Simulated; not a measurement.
System: CH₂I₂, charge 0, singlet. CH2I2 (diiodomethane, SMILES C(I)I).
B3LYP-D3(BJ)/def2-TZVP minimum from the program:
```
C
H 1 1.0812
H 1 1.0812 2 112.07
I 1 2.1464 2 107.33 3 -117.59
I 1 2.1464 2 107.33 3 117.59
```
Charge 0, spin multiplicity 1.

Atomisation energy term by term, kcal/mol (programs: the program). Open shells are spin-unrestricted; no spin-orbit coupling. Correlated methods leave the cores frozen (noble-gas shells, and filled d and f shells in the p block). Past Kr the def2 sets carry scalar-relativistic core potentials. CBS(X,Y): correlation extrapolated as X^-3, Hartree-Fock from the larger set. A bracket is a step between two methods taken in the basis named. Where a partner has so few electrons that a lower coupled-cluster level is exact, that level stands in. Spin-orbit terms, left out, reach several kcal/mol for Br and I, and more for heavier atoms.

| term | basis | kcal/mol |
|---|---|---|
| Hartree-Fock | def2-QZVPP | 218.15 |
| CCSD correlation | CBS(def2-TZVPP,def2-QZVPP) | 96.62 |
| (T) | CBS(def2-TZVPP,def2-QZVPP) | 8.75 |
| CCSDT(Q) - CCSD(T) | def2-SVP | 0.36 |
| minus zero-point energy | B3LYP-D3(BJ)/def2-TZVP, harmonic | -16.97 |
| sum: D0 |  | 306.9 |
